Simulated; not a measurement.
`C=C(O)B[SiH3]` + `[SiH3][O][SnH3]` → `[SiH3][SiH2][O][SnH3]` + `BC(=C)O`  (formal exchange of groups at the Si–B bond)

Calculated with an electronic-structure code (gas phase, PBE0-D4/def2-TZVP geometries, no zero-point term in ΔE). CBS: MP2 limit from def2 TZ/QZ plus the TZ coupled-cluster correction, frozen cores. Functionals use def2-TZVPP. B3LYP here is the variant with VWN-RPA as its local correlation; programs differ in this. def2 core potentials past Kr. For Sn outer-core shells are correlated without core-valence functions, which leaves a few kJ/mol of doubt a bond. One conformer a species, not always the lowest.

| level | ΔE (kcal/mol) | difference from CCSD(T)/CBS |
| --- | --- | --- |
| PBE-D4 | -2.9 | -0.2 |
| r2SCAN-D4 | -2.6 | 0.1 |
| PBE0-D4 | -3.1 | -0.4 |
| B3LYP-D4 | -3.0 | -0.3 |
| ωB97X-V | -2.9 | -0.2 |
| ωB97M-V | -2.4 | 0.3 |
| B2PLYP | -2.7 | 0.0 |
| PBE | -2.9 | -0.2 |
| r2SCAN | -2.6 | 0.1 |
| PBE0 | -3.1 | -0.4 |
| B3LYP | -3.0 | -0.3 |
| HF/def2-TZVPP | -3.6 | -0.9 |
| MP2/def2-TZVPP | -2.3 | 0.4 |
| SCS-MP2/def2-TZVPP | -2.3 | 0.4 |
| CCSD/def2-TZVPP | -2.6 | 0.1 |
| CCSD(T)/def2-TZVPP | -2.3 | 0.4 |
| HF/def2-QZVPP | -3.6 | -0.9 |
| MP2/def2-QZVPP | -2.5 | 0.2 |
| SCS-MP2/def2-QZVPP | -2.5 | 0.2 |
| HF/CBS(def2) | -3.6 | -0.9 |
| MP2/CBS(def2) | -2.6 | 0.1 |
| CCSD/CBS(def2) | -3.0 | -0.3 |
| CCSD(T)/CBS | -2.7 | 0 |

Largest T1 diagnostic among the species: 0.014.

In def2-TZVPP, CCSD(T) changes the Hartree–Fock value by +1.2 kcal/mol (the triples alone add +0.3 kcal/mol) and MP2 changes it by +1.3 kcal/mol.

CCSD(T)/CBS has its own doubt, a few kJ/mol and more with outer-core shells, so smaller differences from it don't rank the levels.

Wall times of runs on species here (9 to 12 atoms): PBE-D4/def2-TZVPP single point (4 runs), 2.5 to 13 s each on 2 to 4 threads; B3LYP-D4/def2-TZVPP single point (4 runs), 4.4 to 17 s each on 2 to 4 threads; MP2/def2-QZVPP single point (4 runs), 16 to 74 s each on 2 to 4 threads; PBE0-D4/def2-TZVP vibrational analysis (2 runs), 1.7 to 6.5 min each on 2 threads. They ran on Arm Neoverse V1 or Intel Xeon at 2.5 GHz (where recorded). Some hosts were shared, so the times are rough. The program was a development build.
